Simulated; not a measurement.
`O[Si@@H]1[GaH][Si@H]1F`. Charge 0, multiplicity 1.

```tsv
atom	x (Å)	y (Å)	z (Å)
O1	-1.322	-1.435	-1.399
Si2	-0.017	-0.941	-0.522
Ga3	0.275	0.044	1.740
Si4	0.961	1.083	-0.242
F5	1.658	2.262	-1.081
H6	-2.045	-0.808	-1.476
H7	0.923	-2.088	-0.627
H8	-0.069	0.230	3.262
H9	-0.363	1.653	0.345
```

Question: List the harmonic frequencies (cm⁻¹, unscaled) at PBE0-D4/def2-TZVP. (Best estimate.)

Answer: the program gave: 57, 122, 141, 201, 274, 324, 337, 402, 438, 459, 539, 630, 741, 816, 864, 913, 926, 1873, 1934, 2216, 3905.

Question: Is this a minimum?

Answer: Yes, all 21 modes are real.

Question: Give the ideal-gas thermochemistry at 298.15 K and 1 bar (rigid rotor, harmonic oscillator; point group C1, symmetry number 1).

Answer: Zero-point energy 108.3 kJ/mol; H(298) − E = 132.6 kJ/mol; entropy 382.3 J/(mol·K), of which translation 172.5, rotation 121.7, vibration 88.1; G(298) − E = 18.6 kJ/mol. Modes under 100 cm⁻¹ are hindered rotations or soft bends, so the harmonic entropy is rough.

Question: And at 400, 500, 600, 800 and 1000 K?

Answer: 
| T (K) | H − E (kJ/mol) | S (J/mol/K) | G − E (kJ/mol) |
| --- | --- | --- | --- |
| 400 | 146.2 | 421.5 | -22.4 |
| 500 | 161.0 | 454.3 | -66.2 |
| 600 | 176.7 | 483.0 | -113.1 |
| 800 | 210.3 | 531.3 | -214.7 |
| 1000 | 245.9 | 570.9 | -325.0 |

Question: Rotational constants (cm⁻¹)?

Answer: 0.06029, 0.05788, 0.03102.

Wall-clock times of runs on this molecule (9 atoms): PBE0-D4/def2-TZVP relaxation, 62 s; PBE0-D4/def2-TZVP vibrational analysis, 2.8 min. They ran on 4 threads of Arm Neoverse V1. The hosts were shared, so the times are rough. The program was a development build.
